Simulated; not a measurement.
Start from `C[N](C)[Ga]([OH])[N](C)C` and change one atom or group to get `C[N](C)[Ga]([OH])[F]`.

PBE0-D4/def2-TZVP geometries, multiplicity 1. Each molecule was computed in one conformer, which needn't be the lowest.

Scalar relativity is left out up to krypton.

```json
{"property": "HOMO–LUMO gap (PBE/def2-TZVPP) / eV", "`C[N](C)[Ga]([OH])[N](C)C`": "3.74"}
{"property": "LUMO energy (B3LYP/def2-TZVPP) / eV", "`C[N](C)[Ga]([OH])[N](C)C`": "-0.26"}
{"property": "HOMO energy (ωB97M-V/def2-TZVPP) / eV", "`C[N](C)[Ga]([OH])[N](C)C`": "-8.17"}
{"property": "HOMO–LUMO gap (B3LYP/def2-TZVPP) / eV", "`C[N](C)[Ga]([OH])[N](C)C`": "5.44"}
{"property": "HOMO–LUMO gap (PBE0/def2-TZVPP) / eV", "`C[N](C)[Ga]([OH])[N](C)C`": "5.96"}
{"property": "HOMO energy (PBE/def2-TZVPP) / eV", "`C[N](C)[Ga]([OH])[N](C)C`": "-4.62"}
```

(1) Give the same properties after the change, and the shifts. (Estimate.)

## Answers

(1) The program gave:
```json
{"property": "HOMO–LUMO gap (PBE/def2-TZVPP) / eV", "`C[N](C)[Ga]([OH])[F]`": "3.71", "shift": "-0.03"}
{"property": "LUMO energy (B3LYP/def2-TZVPP) / eV", "`C[N](C)[Ga]([OH])[F]`": "-1.02", "shift": "-0.76"}
{"property": "HOMO energy (ωB97M-V/def2-TZVPP) / eV", "`C[N](C)[Ga]([OH])[F]`": "-8.93", "shift": "-0.76"}
{"property": "HOMO–LUMO gap (B3LYP/def2-TZVPP) / eV", "`C[N](C)[Ga]([OH])[F]`": "5.41", "shift": "-0.03"}
{"property": "HOMO–LUMO gap (PBE0/def2-TZVPP) / eV", "`C[N](C)[Ga]([OH])[F]`": "5.97", "shift": "0.01"}
{"property": "HOMO energy (PBE/def2-TZVPP) / eV", "`C[N](C)[Ga]([OH])[F]`": "-5.33", "shift": "-0.71"}
```

Positive LUMOs are unbound, so they and the gaps depend on the basis.

B3LYP here is the variant with VWN-RPA as its local correlation; programs differ in this.

Wall-clock times of runs on species here (13 to 21 atoms): PBE0-D4/def2-TZVPP single point (2 runs), 2.2 to 7.5 s each on one NVIDIA H100 GPU, with 2 to 4 threads; wB97M-V/def2-TZVPP single point (2 runs), 6.5 to 8.5 s each on one NVIDIA H100 GPU, with 2 to 4 threads; B97M-V/def2-TZVPP single point, 9.6 s on one NVIDIA H100 GPU, with 4 threads; PBE0-D4/def2-TZVP relaxation (2 runs), 27 to 34 s each on one NVIDIA H100 GPU, with 2 to 4 threads. The processor was AMD EPYC 7R13. The hosts and some GPUs were shared, and the program was a development build.
